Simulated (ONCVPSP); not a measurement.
**Building the ONCV potential for americium (PBE, scalar-relativistic).**

Am (Z = 95), optimised norm-conserving Vanderbilt (ONCV), made with ONCVPSP 4.0.1 (PBE, scalar-relativistic). Core [Xe] 4f14 5d10, reference 5f7 6s2 6p6 7s2. Waves: 6s+7s: rc 2.65 bohr, ncon 3, nbas 6, qcut 6 1/bohr, 2 projectors; 6p: rc 1.85 bohr, ncon 3, nbas 7, qcut 5 1/bohr, 2 projectors, debl 3.4 Ha; d scattering state at 0.26 Ha: rc 2.15 bohr, ncon 4, nbas 8, qcut 5.2 1/bohr, 1 projector; 5f: rc 1.20 bohr, ncon 4, nbas 7, qcut 10.2 1/bohr, 2 projectors, debl 1.5 Ha. Local part: polynomial inside 0.95 bohr (lpopt 3, dvloc0 0 Ha). Core correction: Teter function, fcfact 6.1, rcfact 1.5.

In the d channel the program set the typed energies aside and used 0.050 Ha.

Poles of the logarithmic derivatives, all-electron (AE) and pseudo (PS). Narrow ghost or core levels that the grid stepped over were put in at their known energies. s: poles at -1.8, 1.9 (AE) and -1.8, 1.9, 4.9 (PS) Ha. p: poles at 0.8 (AE) and -1.2, 0.8 (PS) Ha. d: poles at 1.8 (AE) and -1.3, 1.8 (PS) Ha. f: poles at 2.8 (AE) and 2.8 (PS) Ha. Test radii: s 2.69, p 1.88, d 2.18, f 1.22 bohr.

- Cutoffs needed: 78 Ha and 136 Ha (the cutoffs (Ha) at which the residual kinetic energy of the hardest occupied pseudo-wave falls to 1 and 0.1 mHa per electron)
- Ghost test: ghosts flagged at negative energy: s at -237.6 eV, p at -33.8 eV, d at -35.5 eV; GHOST(+) flags only above 600 eV; a true bound ghost makes a file unfit for plane-wave use
- Configuration tests: 1 of 4 tests not solved or not reliable
- rms error of d²Exc/dni dnj: 5.07 mHa without and 2.60 mHa with the model core

The ONCVPSP run behind this needed 4.5 s of wall time on one thread (processor not recorded).
